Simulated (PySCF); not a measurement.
TDDFT excited states: C5H10P2Se

Species: C₅H₁₀P₂Se.
SMILES: `CC1=CC[P@](P)(=[Se])C1`

Computed with TDDFT CAM-B3LYP/def2-SVPD, vertical, gas phase, core orbitals frozen in the response in PySCF. One conformer (not necessarily the lowest) at the PBE0-D3(BJ)/def2-SVP geometry, without solvent, vibrations or thermal averaging. Relativistic effects, spin–orbit coupling among them, are left out although an element past zinc is present.

| state | E (eV) | E (hartree) | f | \|μ\| (D) | main configurations (H = HOMO, L = LUMO) |
| --- | --- | --- | --- | --- | --- |
| S1 | 4.47 | 0.1644 | 0.0016 | 0.31 | H-1→L (88%) |
| S2 | 4.51 | 0.1656 | 0.074 | 2.08 | H→L (85%) |
| S3 | 5.17 | 0.1900 | 0.0002 | 0.10 | H→L+1 (70%), H→L+8 (16%) |
| S4 | 5.34 | 0.1964 | 0.0017 | 0.29 | H→L+4 (38%), H-1→L+1 (23%) |
| S5 | 5.49 | 0.2017 | 0.034 | 1.29 | H-1→L+4 (28%), H-1→L+1 (24%), H→L+2 (10%) |
| S6 | 5.54 | 0.2035 | 0.036 | 1.31 | H-1→L+4 (27%), H-1→L+1 (16%), H→L+2 (14%) |
| S7 | 5.74 | 0.2109 | 0.0034 | 0.40 | H→L+3 (58%), H→L+2 (13%), H→L+5 (8%) |
| S8 | 5.79 | 0.2128 | 0.178 | 2.85 | H→L+5 (21%), H→L+2 (21%), H-1→L+1 (20%) |
| S9 | 5.87 | 0.2155 | 0.041 | 1.35 | H-1→L+2 (47%), H-1→L+5 (27%), H-1→L+3 (8%) |
| S10 | 6.13 | 0.2254 | 0.012 | 0.73 | H-1→L+3 (69%), H-1→L+2 (10%) |

Triplets (Tamm–Dancoff): T1 3.78 eV, H→L (85%); T2 4.13 eV, H-1→L (68%), H-2→L+1 (9%); T3 4.14 eV, H-2→L+1 (71%); T4 4.90 eV, H→L+4 (41%), H→L+5 (12%).

The lowest singlet comes at 277 nm (432 kJ/mol) in the ultraviolet; it is very weak; its leading configuration is HOMO-1→LUMO (88%). The strongest level in the table is S8 at 5.79 eV (214 nm, f = 0.178). Löwdin shares by element: HOMO selenium 72%, phosphorus 24%; LUMO phosphorus 56%, selenium 20%, hydrogen 5% or more (atoms not listed hold the other 19%). Of the 10 states listed, 6 reach f = 0.01 and 1 stays under 0.0005. Orbital energies (eV): HOMO-3 -9.70, HOMO-2 -8.70, HOMO-1 -7.33, HOMO -7.16, LUMO 0.28, LUMO+1 0.76, LUMO+2 0.95. The listed states span 1.66 eV, and the widest gap between neighbours is 0.66 eV (S2 to S3). The vertical ionisation energy (ΔSCF) is 7.82 eV, 1.69 eV above S10. The window holds the lowest 10 singlets.

On an Arm Neoverse N1 with one thread, no GPU, shared host, this took 7.7 min wall and 1.4 GiB of memory at its peak.
